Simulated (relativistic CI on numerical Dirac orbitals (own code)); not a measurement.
Computed by Dirac-Coulomb-Breit CI, KLI orbitals optimised for each configuration, model QED (radiative potential, 1s self-energy scaled to tabulated hydrogen-like ionisation energies), unscaled Slater integrals (own radial code, finite nucleus).

Configurations in the expansion (outside the closed core [Kr]): 4d¹⁰4f¹⁴5s, 4d¹⁰4f¹⁴5p, 4d¹⁰4f¹³5s², 4d¹⁰4f¹⁴5d, 4d¹⁰4f¹³5s5p, 4d¹⁰4f¹⁴5f, 4d¹⁰4f¹⁴5g, 4d¹⁰4f¹³5s5d, 4d¹⁰4f¹⁴6s, 4d¹⁰4f¹⁴6p, 4d¹⁰4f¹³5s5f, 4d⁹4f¹⁴5s², 4d¹⁰4f¹³5s6s, 4d¹⁰4f¹⁴6d, 4d¹⁰4f¹³5s6p, 4d¹⁰4f¹⁴6f, 4d⁹4f¹⁴5s5p, 4d¹⁰4f¹³5s5g, 4d¹⁰4f¹⁴7s, 4d¹⁰4f¹³5s6d. Double excitations out of closed p, d and f shells are left out; levels of such configurations are missing from the list, as are those of other unlisted configurations, and high levels can miss mixing partners.

At this charge transitions that keep the count of f electrons are usually good to a few per cent. Levels that differ in their count of f electrons can be misplaced by several ten thousand cm⁻¹, since the correlation energy of f electrons is missing or only estimated; rates across such gaps can be off by orders of magnitude.

Outline of the computed level scheme of At XXV. Lowest level of each configuration: 4d¹⁰4f¹⁴5s ²S1/2 at 0.000 eV; 4d¹⁰4f¹⁴5p ²P°1/2 at 53.755 eV; 4d¹⁰4f¹³5s² ²F°7/2 at 69.532 eV; 4d¹⁰4f¹³5s5p ⁴D7/2 at 116.076 eV; 4d¹⁰4f¹⁴5d ²D3/2 at 180.664 eV; 4d¹⁰4f¹³5s5d ⁴P°5/2 at 245.779 eV.

Some strong electric-dipole decays among the lowest 45 levels: 4d¹⁰4f¹³5s5d ⁴H°11/2 → 4d¹⁰4f¹³5s5p ⁴G9/2 (4.1e+11 s⁻¹); 4d¹⁰4f¹⁴5d ²D3/2 → 4d¹⁰4f¹⁴5p ²P°1/2 (4.0e+11 s⁻¹); 4d¹⁰4f¹³5s5d ²H°9/2 → 4d¹⁰4f¹³5s5p ²G7/2 (3.6e+11 s⁻¹); 4d¹⁰4f¹³5s5d ⁴H°7/2 → 4d¹⁰4f¹³5s5p ⁴G5/2 (3.4e+11 s⁻¹); 4d¹⁰4f¹³5s5p ²F5/2 → 4d¹⁰4f¹³5s² ²F°5/2 (3.1e+11 s⁻¹); 4d¹⁰4f¹³5s5p ²F7/2 → 4d¹⁰4f¹³5s² ²F°7/2 (3.1e+11 s⁻¹); 4d¹⁰4f¹³5s5d ⁴F°5/2 → 4d¹⁰4f¹³5s5p ²D5/2 (3.1e+11 s⁻¹); 4d¹⁰4f¹³5s5d ⁴F°7/2 → 4d¹⁰4f¹³5s5p ⁴D7/2 (3.0e+11 s⁻¹).

LS names give the leading component of a level, which can be under half, so a name can repeat, a term be missing and a line seem to break the LS rules.

The calculation behind this took 2.7 s (wall time) on one thread of Intel Xeon Platinum 8375C (Ice Lake). The host was shared with other jobs.
